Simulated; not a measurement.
Cost and error against full CI for [BeCl]+ (multiplicity 1, 22 basis functions): one start relaxed (with any descent from a saddle) and its vibrations computed at each level with the program in 6-31G; correlated levels with the program's default frozen cores. Costs are ratios of processor time on one shared machine, given to one figure, and levels within a factor of 2 count as equal; they include the program's searches for a lower electronic state, finite-difference vibrations and, for the cheapest levels, a share of start-up time; FCI started from a pre-relaxed geometry, so its cost is a lower bound. The cheapest run took about 4 core-seconds; the ratios of the correlated levels grow steeply with the size of the molecule.

End geometry at FCI (restricted):

```xyz
2

Be    -0.4933    -0.5444    -0.5068
Cl     0.4933     0.5444     0.5068
```
Charge +1, spin multiplicity 1.

| level | relative cost | geometry steps | largest bond-length error (Å) | mean absolute wavenumber error, modes matched by rank (cm⁻¹) |
|---|---|---|---|---|
| HF | 1 | 4 | 0.016 | 40 |
| MP2 | 1 | 4 | 0.007 | 20 |
| PBE | 2 | 4 | 0.012 | 12 |
| FCI | 300 | 3 | zero by definition | zero by definition |

FCI costs about 300 times the cheapest level here. Below it, the mean wavenumber error runs from 12 cm⁻¹ (PBE) to 40 cm⁻¹ (HF).

Full CI is exact within this basis and frozen core, and small bases are far from the limit.

MP2, FCI: Frozen core orbitals: 5, fewer than the noble-gas cores hold.
FCI: Full CI is exact only within this basis and frozen core, and gives the lowest state of the symmetry of its starting determinant.
